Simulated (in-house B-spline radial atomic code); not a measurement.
Inner levels of radium as electrons are removed. A shift is the extra binding of the orbital against the neutral atom ([Rn] 7s2). The density at the nucleus is averaged over the nuclear charge. Computed with a B-spline radial code for spherical atoms: Dirac-Hartree-Fock, jj configuration that fills j = l - 1/2 first, finite nuclei.

A number in brackets counts the electrons of a j subshell.

```csv
ion,configuration,shift of 1s1/2 (eV),radius of 1s1/2 (bohr),Σ<r²> (bohr²),change of density at nucleus (bohr⁻³)
Ra71+,[Ne] 3s2 3p1/2(2) 3p3/2(3),6119.49,0.014562,0.20675,-14322.5
Ra72+,[Ne] 3s2 3p1/2(2) 3p3/2(2),6355.11,0.01456,0.17876,-11920.6
Ra73+,[Ne] 3s2 3p1/2(2) 3p3/2(1),6592.72,0.014559,0.15122,-9490.44
Ra74+,[Ne] 3s2 3p1/2(2),6832.32,0.014557,0.12411,-7031.95
Ra75+,[Ne] 3s2 3p1/2(1),7109.59,0.014554,0.10174,-11838.9
Ra76+,[Ne] 3s2,7389.42,0.014552,0.079759,-16779.4
Ra77+,[Ne] 3s1,7640.11,0.014551,0.055301,-88085.4
Ra78+,[He] 2s2 2p6,7892.61,0.01455,0.031171,-160562
Ra79+,[He] 2s2 2p1/2(2) 2p3/2(3),8445.28,0.014543,0.026881,-154591
Ra80+,[He] 2s2 2p1/2(2) 2p3/2(2),9002.7,0.014537,0.022682,-148549
Ra81+,[He] 2s2 2p1/2(2) 2p3/2(1),?,?,?,?
Ra82+,[He] 2s2 2p1/2(2),10131.8,0.014523,0.014544,-136255
Ra83+,[He] 2s2 2p1/2(1),?,?,?,?
Ra84+,[He] 2s2,?,?,?,?
Ra85+,[He] 2s1,12125.9,0.014497,0.0046216,-448536
Ra86+,1s2,12708,0.01449,0.00058569,-729034
Ra87+,1s1,14508.3,0.014412,0.00028959,-2.31545e+06
```

Problem. Fill in the row of Ra81+.

Solution. shift of 1s1/2 (eV): 9564.86; radius of 1s1/2 (bohr): 0.01453; Σ<r²> (bohr²): 0.01857; change of density at nucleus (bohr⁻³): -142437.

Problem. Fill in the row of Ra83+.

Solution. shift of 1s1/2 (eV): 10836; radius of 1s1/2 (bohr): 0.014511; Σ<r²> (bohr²): 0.011594; change of density at nucleus (bohr⁻³): -154098.

Problem. Fill in the row of Ra84+.

Solution. shift of 1s1/2 (eV): 11547.7; radius of 1s1/2 (bohr): 0.014498; Σ<r²> (bohr²): 0.0087194; change of density at nucleus (bohr⁻³): -172658.

Cost: 18 timed runs behind this took 0.11 to 3.2 s of wall time each (median 0.2 s), on one thread (processor not recorded).
